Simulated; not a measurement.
Consider the ligand exchange at a W–Cl bond: `C[O][W](=[S])(=[S])[Cl]` + NH₃ → `C[O][W]([NH2])(=[S])=[S]` + HCl.

Computed with an electronic-structure code on PBE0-D4/def2-TZVP structures; ΔE is electronic, products minus reactants. CBS: MP2 limit from def2 TZ/QZ plus the TZ coupled-cluster correction, frozen cores. This one scheme is used for every species. DFT in def2-TZVPP. B3LYP here is the variant with VWN-RPA as its local correlation; programs differ in this. HSE06 is defined as in plane-wave codes. def2 core potentials past Kr. For W outer-core shells are correlated without core-valence functions, which leaves a few kJ/mol of doubt a bond. One conformer a species, not always the lowest.

| level | ΔE (kJ/mol) | difference from CCSD(T)/CBS |
| --- | --- | --- |
| LDA (SPW92) | 46.7 | -5.6 |
| PBE-D4 | 53.8 | 1.5 |
| revPBE-D4 | 53.0 | 0.7 |
| BLYP-D4 | 53.2 | 0.9 |
| r2SCAN-D4 | 54.6 | 2.3 |
| B97M-V | 57.9 | 5.6 |
| r2SCANh-D4 | 54.1 | 1.8 |
| r2SCAN0-D4 | 53.1 | 0.8 |
| HSE06-D4 | 53.2 | 0.9 |
| CAM-B3LYP-D4 | 46.3 | -6.0 |
| ωB97X-V | 46.1 | -6.2 |
| ωB97M-V | 48.2 | -4.1 |
| B2PLYP | 58.6 | 6.3 |
| PBE-QIDH | 58.2 | 5.9 |
| PBE | 54.4 | 2.1 |
| revPBE | 56.5 | 4.2 |
| BLYP | 54.5 | 2.2 |
| r2SCAN | 55.0 | 2.7 |
| PBE0 | 53.0 | 0.7 |
| B3LYP | 53.0 | 0.7 |
| r2SCANh | 54.3 | 2.0 |
| r2SCAN0 | 53.4 | 1.1 |
| HSE06 | 53.4 | 1.1 |
| BHLYP | 51.1 | -1.2 |
| CAM-B3LYP | 46.5 | -5.8 |
| RPA@PBE/def2-TZVPP | 47.7 | -4.6 |
| HF/def2-SVP | 44.6 | -7.7 |
| MP2/def2-SVP | 60.9 | 8.6 |
| CCSD/def2-SVP | 43.3 | -9.0 |
| CCSD(T)/def2-SVP | 45.8 | -6.5 |
| MP2/def2-TZVPP | 67.6 | 15.3 |
| SCS-MP2/def2-TZVPP | 62.3 | 10.0 |
| CCSD/def2-TZVPP | 46.1 | -6.2 |
| CCSD(T)/def2-TZVPP | 50.0 | -2.3 |
| HF/def2-QZVPP | 48.3 | -4.0 |
| MP2/def2-QZVPP | 69.3 | 17.0 |
| SCS-MP2/def2-QZVPP | 63.7 | 11.4 |
| HF/CBS(def2) | 48.4 | -3.9 |
| MP2/CBS(def2) | 70.0 | 17.7 |
| CCSD/CBS(def2) | 48.4 | -3.9 |
| CCSD(T)/CBS | 52.3 | 0 |

Largest T1 diagnostic among the species: 0.022, so the coupled-cluster value is less sure than usual.

Leaving LDA and LC-ωPBE aside and taking each functional with its dispersion term where it has one, the values spread over 12.5 kJ/mol, from ωB97X-V to B2PLYP. LDA lies −7.7 kJ/mol from PBE without D4. From BLYP to BHLYP (50 % exact exchange), in def2-TZVPP and without D4, ΔE moves by −3.5 kJ/mol.

CCSD(T)/CBS has its own doubt, a few kJ/mol and more with outer-core shells, so smaller differences from it don't rank the levels.

Wall times of runs on species here (2 to 11 atoms): revPBE-D4/def2-TZVPP single point (4 runs), 0.2 to 3.7 s each; CAM-B3LYP-D4/def2-TZVPP single point (4 runs), 0.25 to 7.5 s each; r2SCAN0-D4/def2-TZVPP single point (4 runs), 0.55 to 11 s each; wB97X-V/def2-TZVPP single point (4 runs), 0.6 to 15 s each; CCSD(T)/def2-SVP single point (4 runs), 0.1 to 23 s each; CCSD(T)/def2-TZVPP single point (4 runs), 0.25 s to 11 min each. They ran on 2 to 8 threads of various AMD EPYC and Arm Neoverse processors (where recorded). Some hosts were shared with other jobs. The program was a development build.
